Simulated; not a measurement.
A set of 12 reactions (isomerisation), with CCSD(T)/CBS values in kJ/mol:

```json
{"reaction": "`O=COC[SiH2]Cl` → `O=CC[SiH](O)Cl`", "ΔE": "-168.6"}
{"reaction": "`C#CN(C)[SiH2]F` → `C=N/C([SiH3])=C\\F`", "ΔE": "206.3"}
{"reaction": "`C1=CC=CCC=C1` → `CC=C1C=CC=C1`", "ΔE": "-1.3"}
{"reaction": "`CC1=C(F)C1` → `FC1=CCC1`", "ΔE": "-118.8"}
{"reaction": "`C#COC[SiH3]` → `C=C1[SiH2]C1O`", "ΔE": "10.4"}
{"reaction": "`C[SiH]1[SiH2][Te]1` → `[SiH3]C1[SiH2][Te]1`", "ΔE": "99.2"}
{"reaction": "`C#COC[SiH3]` → `C#C[SiH2]CO`", "ΔE": "-130.2"}
{"reaction": "`O[SiH](Cl)[O][GeH3]` → `[OH][GeH2][SiH](O)Cl`", "ΔE": "126.8"}
{"reaction": "`C=C([SiH3])[SiH2]O` → `O[SiH2]/C=C/[SiH3]`", "ΔE": "5.7"}
{"reaction": "`O=CNCF` → `OC/N=C\\F`", "ΔE": "79.3"}
{"reaction": "`C[SiH]1NP1` → `C1NP[SiH2]1`", "ΔE": "82.4"}
{"reaction": "`CC1=C(F)C1` → `CCC#CF`", "ΔE": "-24.8"}
```

Gas-phase electronic energies from the program, PBE0-D4/def2-TZVP geometries. CCSD(T)/CBS adds triple-zeta CCSD(T) − MP2 to the extrapolated MP2 energy (def2 sets, frozen cores). Double bonds are as drawn, so ΔE can hold a change between cis and trans. Functionals use def2-TZVPP. B3LYP here is the variant with VWN-RPA as its local correlation; programs differ in this. def2 core potentials past Kr. For Ge, Te outer-core shells are correlated without core-valence functions, which leaves a few kJ/mol of doubt a bond. Scalar relativity is left out up to krypton. Each species was taken in one conformer, which may not be the lowest.

(1) Give the mean, mean absolute and largest difference (level minus CCSD(T)/CBS, kJ/mol) for: PBE-D4, B3LYP-D4, ωB97M-V, B2PLYP, PBE, r2SCAN, PBE0, HF/def2-TZVPP, SCS-MP2/def2-TZVPP, CCSD/def2-TZVPP, CCSD(T)/def2-TZVPP, MP2/def2-QZVPP, SCS-MP2/def2-QZVPP, HF/CBS(def2). (Best estimate.)

The largest T1 diagnostic in the set is 0.023, for `C=C1[SiH2]C1O` (customary mark 0.02).

CCSD(T)/CBS is a level of theory with its own doubt, and the functionals carry their triple-zeta basis error, so these figures describe this set and don't rank the functionals.

Results:

(1) Computed: 
| level | mean | mean absolute | largest |
| --- | --- | --- | --- |
| PBE-D4 | -1.2 | 18.2 | -46.7 |
| B3LYP-D4 | 2.1 | 7.1 | -17.0 |
| ωB97M-V | 2.7 | 4.6 | 12.3 |
| B2PLYP | 2.9 | 4.2 | 9.7 |
| PBE | -0.9 | 18.5 | -43.1 |
| r2SCAN | 2.2 | 11.6 | -26.9 |
| PBE0 | 1.7 | 12.7 | -23.7 |
| HF/def2-TZVPP | 10.0 | 16.4 | 90.0 |
| SCS-MP2/def2-TZVPP | 2.8 | 5.9 | 22.5 |
| CCSD/def2-TZVPP | 2.0 | 4.0 | 21.9 |
| CCSD(T)/def2-TZVPP | 0.1 | 2.3 | -8.3 |
| MP2/def2-QZVPP | 3.0 | 5.6 | 22.7 |
| SCS-MP2/def2-QZVPP | 2.9 | 6.2 | 23.0 |
| HF/CBS(def2) | 10.3 | 16.9 | 90.3 |

Wall times of runs on species here (9 to 15 atoms): PBE-D4/def2-TZVPP single point (22 runs), 2 to 9 s each on 2 to 4 threads, plus one NVIDIA H100 GPU for 2 of the runs; B97M-V/def2-TZVPP single point (14 runs), 4.7 to 25 s each on 2 to 4 threads, plus one NVIDIA H100 GPU for 2 of the runs; MP2/def2-QZVPP single point (22 runs), 7.5 to 51 s each on 2 to 4 threads, plus one NVIDIA H100 GPU for 2 of the runs; CCSD(T)/def2-TZVPP single point (22 runs), 10 s to 5.8 min each on 2 to 4 threads, plus one NVIDIA H100 GPU for 2 of the runs. They ran on various AMD EPYC, Arm Neoverse and Intel Xeon processors (where recorded). Some hosts and some GPUs were shared with other jobs. The program was a development build.
